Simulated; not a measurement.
Born–Oppenheimer molecular dynamics of Cl2GeH4O (8 atoms, charge 0, multiplicity 1). It starts at the highest image of a converged band. Of that band: A vibrational analysis at the climbing image gives one clearly imaginary mode, 220i cm⁻¹: a first-order saddle point. Another band between the same ends, with other settings, climbed to 0.56 eV only, so this may not be the lowest route.

Theory: RKS BHLYP/def2-SVP.

```json
{"ensemble": "NVE (velocity Verlet)", "time step": "0.5 fs", "steps asked": "200", "starting velocities drawn for": "300 K", "seed": "7625"}
```

Frames 0.5 fs apart, positions in Å, forces in eV/Å.

Velocities at 55.0 fs (Å/ps):

```
Ge -0.74 -0.20 -0.17
O 1.35 -0.23 2.76
H 9.21 11.78 17.32
H 6.65 0.55 8.74
H 20.80 4.40 -3.04
Cl 0.48 -0.74 -0.77
Cl -0.28 0.29 -0.62
H -11.64 17.01 -5.40
```

```xyz
8
Properties=species:S:1:pos:R:3:forces:R:3 time_fs=55.0 energy_less_start_eV=0.138 T=123
Ge 0.040 -0.150 -0.030 -0.99 -0.30 0.35
O 0.056 -0.117 1.957 0.45 -0.72 -0.53
H -0.652 0.231 2.505 -0.08 -0.27 -0.06
H 1.350 0.157 -0.641 0.70 -0.05 -0.27
H -0.810 1.118 0.086 -0.07 0.13 -0.21
Cl -1.365 -1.448 -1.062 0.40 0.22 0.27
Cl 1.258 -2.367 1.030 -0.49 0.67 -0.18
H 0.364 -1.105 2.025 0.07 0.31 0.63
8
Properties=species:S:1:pos:R:3:forces:R:3 time_fs=55.5 energy_less_start_eV=0.139 T=121
Ge 0.039 -0.150 -0.030 -0.85 -0.36 0.29
O 0.057 -0.117 1.958 0.23 -0.39 -0.46
H -0.647 0.237 2.513 0.06 -0.35 -0.17
H 1.354 0.157 -0.637 0.65 -0.06 -0.26
H -0.800 1.121 0.084 -0.13 0.17 -0.20
Cl -1.365 -1.449 -1.063 0.40 0.24 0.27
Cl 1.258 -2.367 1.030 -0.49 0.67 -0.20
H 0.358 -1.096 2.023 0.13 0.08 0.72
8
Properties=species:S:1:pos:R:3:forces:R:3 time_fs=56.0 energy_less_start_eV=0.141 T=118
Ge 0.039 -0.150 -0.030 -0.69 -0.41 0.23
O 0.058 -0.117 1.960 0.03 -0.04 -0.39
H -0.643 0.241 2.522 0.17 -0.42 -0.26
H 1.360 0.157 -0.633 0.57 -0.08 -0.23
H -0.790 1.123 0.082 -0.18 0.21 -0.19
Cl -1.365 -1.449 -1.063 0.39 0.25 0.27
Cl 1.258 -2.366 1.030 -0.49 0.67 -0.23
H 0.353 -1.087 2.023 0.20 -0.18 0.79
8
Properties=species:S:1:pos:R:3:forces:R:3 time_fs=56.5 energy_less_start_eV=0.144 T=115
Ge 0.038 -0.150 -0.030 -0.51 -0.45 0.16
O 0.059 -0.117 1.961 -0.14 0.29 -0.34
H -0.638 0.245 2.529 0.24 -0.47 -0.32
H 1.367 0.157 -0.630 0.47 -0.11 -0.19
H -0.780 1.127 0.079 -0.23 0.24 -0.17
Cl -1.365 -1.449 -1.063 0.39 0.26 0.27
Cl 1.258 -2.366 1.029 -0.49 0.66 -0.25
H 0.348 -1.079 2.024 0.27 -0.44 0.85
8
Properties=species:S:1:pos:R:3:forces:R:3 time_fs=57.0 energy_less_start_eV=0.146 T=112
Ge 0.038 -0.151 -0.030 -0.32 -0.47 0.08
O 0.059 -0.117 1.962 -0.27 0.57 -0.32
H -0.632 0.248 2.536 0.27 -0.48 -0.35
H 1.375 0.156 -0.628 0.34 -0.14 -0.15
H -0.771 1.130 0.076 -0.26 0.26 -0.16
Cl -1.364 -1.450 -1.064 0.38 0.28 0.27
Cl 1.257 -2.366 1.029 -0.49 0.66 -0.27
H 0.344 -1.071 2.028 0.33 -0.67 0.89
8
Properties=species:S:1:pos:R:3:forces:R:3 time_fs=57.5 energy_less_start_eV=0.146 T=112
Ge 0.037 -0.151 -0.030 -0.12 -0.48 0.01
O 0.060 -0.118 1.963 -0.33 0.76 -0.32
H -0.626 0.249 2.542 0.25 -0.47 -0.34
H 1.384 0.156 -0.626 0.20 -0.16 -0.10
H -0.763 1.135 0.072 -0.28 0.27 -0.15
Cl -1.364 -1.450 -1.064 0.37 0.29 0.27
Cl 1.257 -2.366 1.029 -0.49 0.66 -0.28
H 0.340 -1.065 2.034 0.39 -0.85 0.90
8
Properties=species:S:1:pos:R:3:forces:R:3 time_fs=58.0 energy_less_start_eV=0.143 T=117
Ge 0.037 -0.151 -0.030 0.07 -0.48 -0.04
O 0.061 -0.118 1.964 -0.32 0.84 -0.36
H -0.619 0.249 2.547 0.19 -0.41 -0.29
H 1.394 0.155 -0.624 0.06 -0.19 -0.05
H -0.755 1.140 0.068 -0.30 0.26 -0.13
Cl -1.363 -1.450 -1.064 0.36 0.30 0.27
Cl 1.257 -2.365 1.028 -0.49 0.65 -0.28
H 0.338 -1.061 2.042 0.43 -0.95 0.89
8
Properties=species:S:1:pos:R:3:forces:R:3 time_fs=58.5 energy_less_start_eV=0.136 T=125
Ge 0.036 -0.151 -0.030 0.24 -0.47 -0.09
O 0.061 -0.117 1.965 -0.25 0.78 -0.41
H -0.612 0.249 2.552 0.07 -0.33 -0.21
H 1.403 0.153 -0.622 -0.08 -0.22 0.00
H -0.748 1.146 0.064 -0.30 0.23 -0.12
Cl -1.363 -1.450 -1.065 0.36 0.30 0.27
Cl 1.256 -2.365 1.028 -0.50 0.64 -0.28
H 0.336 -1.059 2.052 0.45 -0.95 0.84
8
Properties=species:S:1:pos:R:3:forces:R:3 time_fs=59.0 energy_less_start_eV=0.127 T=137
Ge 0.036 -0.151 -0.030 0.40 -0.44 -0.12
O 0.062 -0.117 1.966 -0.12 0.59 -0.46
H -0.604 0.247 2.555 -0.07 -0.22 -0.11
H 1.413 0.151 -0.621 -0.21 -0.24 0.05
H -0.742 1.152 0.060 -0.29 0.19 -0.11
Cl -1.363 -1.451 -1.065 0.35 0.31 0.27
Cl 1.256 -2.364 1.027 -0.50 0.64 -0.27
H 0.336 -1.060 2.064 0.44 -0.83 0.75
8
Properties=species:S:1:pos:R:3:forces:R:3 time_fs=59.5 energy_less_start_eV=0.117 T=149
Ge 0.035 -0.152 -0.030 0.53 -0.40 -0.14
O 0.062 -0.117 1.967 0.05 0.29 -0.51
H -0.597 0.245 2.559 -0.22 -0.10 0.01
H 1.422 0.148 -0.619 -0.33 -0.26 0.09
H -0.736 1.159 0.055 -0.27 0.14 -0.10
Cl -1.362 -1.451 -1.065 0.34 0.31 0.27
Cl 1.256 -2.364 1.027 -0.50 0.63 -0.25
H 0.336 -1.063 2.078 0.41 -0.63 0.64
8
Properties=species:S:1:pos:R:3:forces:R:3 time_fs=60.0 energy_less_start_eV=0.109 T=159
Ge 0.035 -0.152 -0.031 0.63 -0.35 -0.14
O 0.063 -0.117 1.968 0.22 -0.07 -0.52
H -0.590 0.243 2.563 -0.36 0.02 0.11
H 1.430 0.145 -0.617 -0.44 -0.27 0.12
H -0.731 1.166 0.050 -0.25 0.08 -0.09
Cl -1.362 -1.451 -1.065 0.33 0.32 0.27
Cl 1.255 -2.363 1.026 -0.51 0.62 -0.23
H 0.338 -1.067 2.094 0.37 -0.35 0.49
8
Properties=species:S:1:pos:R:3:forces:R:3 time_fs=60.5 energy_less_start_eV=0.104 T=165
Ge 0.035 -0.152 -0.031 0.71 -0.30 -0.13
O 0.063 -0.116 1.968 0.37 -0.44 -0.50
H -0.584 0.241 2.567 -0.47 0.12 0.19
H 1.437 0.141 -0.614 -0.52 -0.28 0.15
H -0.727 1.173 0.045 -0.22 0.01 -0.08
Cl -1.361 -1.451 -1.065 0.33 0.32 0.27
Cl 1.254 -2.363 1.026 -0.51 0.61 -0.21
H 0.341 -1.072 2.110 0.32 -0.05 0.32
```

Of the whole run (100 fs, mean temperature of the second half 192 K): The conserved energy stayed within 0.087 meV per atom of its start (net change 0.076 meV per atom), so the integration is sound. A run of 0.1 ps of so small a system gives no equilibrium averages. The orbitals stay closed-shell, which can raise the energy where a bond breaks towards radicals; this wasn't checked here.

Time of the run: 10 min on 2 threads of Arm Neoverse V1, on a shared host, peak memory 0.24 GiB.
